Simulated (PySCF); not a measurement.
## Basis-set dependence of population analyses: `[BH3-][PH+](C)C`

Compound: C2H10BP.
Bonds: B1–P2, P2–C3, P2–C4. Hydrogens: H5, H6, H7 on B1; H8 on P2; H9, H10, H11 on C3; H12, H13, H14 on C4.

PBE0 throughout (PySCF), one geometry, spherical d and f functions. Geometry: PBE0-D3(BJ)/def2-SVP; no solvent, vibrations or thermal averaging. Atoms taken as equivalent share a column and are averaged.

Mulliken charges (e):

| basis | functions | B1 | P2 | C3/C4 | H5/H6/H7 | H8 | H9 (×6) |
| --- | --- | --- | --- | --- | --- | --- | --- |
| pcSseg-0 | 60 | -0.393 | +0.416 | -1.023 | +0.041 | +0.173 | +0.288 |
| cc-pVDZ | 110 | -0.260 | +0.284 | -0.218 | -0.049 | +0.031 | +0.088 |
| aug-cc-pVDZ | 186 | -1.986 | +0.440 | +0.381 | +0.606 | +0.154 | -0.198 |
| IGLO-III | 249 | -0.144 | +0.619 | -0.537 | -0.084 | -0.075 | +0.154 |
| cc-pVTZ | 264 | -0.449 | +0.352 | -0.339 | +0.001 | +0.030 | +0.124 |

IAO charges (e):

```
      basis  functions      B1      P2   C3/C4  H5/H6/H7      H8  H9 (×6)
   pcSseg-0         60  -0.652  +0.785  -0.615    +0.010  +0.018   +0.175
    cc-pVDZ        110  -0.674  +0.931  -0.624    +0.008  -0.032   +0.167
aug-cc-pVDZ        186  -0.676  +0.931  -0.633    +0.007  -0.030   +0.170
   IGLO-III        249  -0.686  +0.967  -0.649    +0.009  -0.040   +0.172
    cc-pVTZ        264  -0.683  +0.954  -0.646    +0.009  -0.036   +0.172
```

Hirshfeld charges (e):

| basis | functions | B1 | P2 | C3/C4 | H5/H6/H7 | H8 | H9 (×6) |
| --- | --- | --- | --- | --- | --- | --- | --- |
| pcSseg-0 | 60 | -0.164 | +0.394 | -0.132 | -0.094 | +0.011 | +0.051 |
| cc-pVDZ | 110 | -0.169 | +0.356 | -0.137 | -0.087 | +0.005 | +0.057 |
| aug-cc-pVDZ | 186 | -0.166 | +0.345 | -0.153 | -0.083 | +0.010 | +0.061 |
| IGLO-III | 249 | -0.167 | +0.348 | -0.150 | -0.084 | +0.012 | +0.060 |
| cc-pVTZ | 264 | -0.167 | +0.344 | -0.148 | -0.084 | +0.008 | +0.061 |

ESP-fitted charges (e):

```json
{"basis": "pcSseg-0", "functions": "60", "B1": "-0.464", "P2": "+0.808", "C3/C4": "-0.770", "H5/H6/H7": "-0.034", "H8": "-0.015", "H9 (×6)": "+0.219"}
{"basis": "cc-pVDZ", "functions": "110", "B1": "-0.424", "P2": "+0.638", "C3/C4": "-0.572", "H5/H6/H7": "-0.033", "H8": "-0.015", "H9 (×6)": "+0.174"}
{"basis": "aug-cc-pVDZ", "functions": "186", "B1": "-0.318", "P2": "+0.606", "C3/C4": "-0.623", "H5/H6/H7": "-0.059", "H8": "-0.004", "H9 (×6)": "+0.190"}
{"basis": "IGLO-III", "functions": "249", "B1": "-0.365", "P2": "+0.634", "C3/C4": "-0.627", "H5/H6/H7": "-0.047", "H8": "-0.011", "H9 (×6)": "+0.190"}
{"basis": "cc-pVTZ", "functions": "264", "B1": "-0.369", "P2": "+0.627", "C3/C4": "-0.619", "H5/H6/H7": "-0.046", "H8": "-0.011", "H9 (×6)": "+0.188"}
```

Some averages cover members that differ in this geometry, most widely: H9 (×6), Mulliken in aug-cc-pVDZ -0.233 to -0.136; H5/H6/H7, Mulliken in aug-cc-pVDZ +0.595 to +0.627; H9 (×6), Mulliken in IGLO-III +0.137 to +0.164; H9 (×6), ESP-fitted in cc-pVDZ +0.161 to +0.186 e.

Q: Which scheme is steadiest as the basis changes?

A: Largest range over the bases for any column: Hirshfeld 0.05 e, IAO 0.18 e, ESP-fitted 0.20 e, Mulliken 1.84 e. Hirshfeld charges move least and Mulliken charges most, counted in e.

Q: How much do the charges still move between the two largest bases, IGLO-III and cc-pVTZ?

A: At most, over all atoms: Mulliken 0.305 e, IAO 0.013 e, Hirshfeld 0.005 e, ESP-fitted 0.010 e.

Q: What do the same runs give for the total energy, the frontier levels and the dipole moment?

A: 
```
      basis  energy (Eh)  HOMO (eV)  LUMO (eV)  μ (D)
   pcSseg-0    -447.4994      -8.22       0.90   5.18
    cc-pVDZ    -448.1599      -7.99       0.93   5.08
aug-cc-pVDZ    -448.1678      -8.10      -0.39   5.00
   IGLO-III    -448.2199      -8.15       0.21   5.01
    cc-pVTZ    -448.2154      -8.13       0.51   5.01
```

The dipole is fixed by the density alone, so its range of 0.18 D shows that the density itself changes with the basis, not only its division among atoms.

Wall-clock times with 14 atoms in the input: PBE0/pcSseg-0 NMR shielding, 4 s; PBE0/cc-pVDZ NMR shielding, 7.7 s; PBE0/aug-cc-pVDZ NMR shielding, 15 s; PBE0/IGLO-III NMR shielding, 22 s; PBE0/cc-pVTZ NMR shielding, 25 s. They ran on one thread of Arm Neoverse V1. Each time covers all that its run computed. The hosts were shared, so the times are rough.
